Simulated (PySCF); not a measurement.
A species of formula C7H12F2 has this rotational fingerprint, computed with PBE0/pcSseg-1 in PySCF (dipole) on a GFN2-xTB geometry, gas phase:

- Rotational constants: A = 1481, B = 1202, C = 725.9 MHz
- Dipole components: |μa| = 3.14 D, |μb| = 1.40 D, |μc| = 0.49 D
- Inertial defect: -65.28 u·Å²
- κ: 0.26

Task: Which structure is it? (One computed conformer of each.)
A. `[CH3:1][CH2:2]/[C:3](=[CH:4]/[CH2:5][F:6])[CH2:7][CH2:8][F:9]` with C1–C2–C3–C4 97°, C3–C4–C5–F6 152°, C2–C3–C7–C8 -94°, C3–C7–C8–F9 -69°
B. 1,1-difluorotetramethylcyclopropane (`C1(C)(C)C(C)(C1(F)F)C`)
C. `[F:1][CH:2]([F:3])[CH:4]1[CH2:5][CH2:6][CH2:7][CH2:8][CH2:9]1` with F1–C2–C4–C5 -65°, C2–C4–C5–C6 180°, C4–C5–C6–C7 -57°, C5–C6–C7–C8 58°, C6–C7–C8–C9 -58°

Result: A. It is CC/C(=C/CF)CCF, an asymmetric top, point group C1. The candidates at the same level (rigid rotor, commonest isotopes):

```csv
SMILES,A (MHz),B (MHz),C (MHz),μa (D),μb (D),μc (D),Δ (u·Å²),point group,rotor
CC1(C)C(C)(C)C1(F)F,1595,1585,1536,2.38,0.11,0.00,-306.66,C2v,asymmetric top
CC/C(=C/CF)CCF,1481,1202,725.9,3.14,1.40,0.49,-65.28,C1,asymmetric top
FC(F)C1CCCCC1,3045,1032,910.2,1.83,0.82,1.02,-100.36,C1,asymmetric top
```

`CC1(C)C(C)(C)C1(F)F` has C 112 % too high; `FC(F)C1CCCCC1` has A 106 % too high. No structure here is proved a minimum.

Run times: 3 timed runs behind this (PBE0/pcSseg-1 NMR shielding; inputs of 21 atoms) needed 39 s to 1.8 min of wall time each, on one thread of Intel Xeon at 2.5 GHz (where recorded). Some hosts were shared with other jobs, which can slow a run.
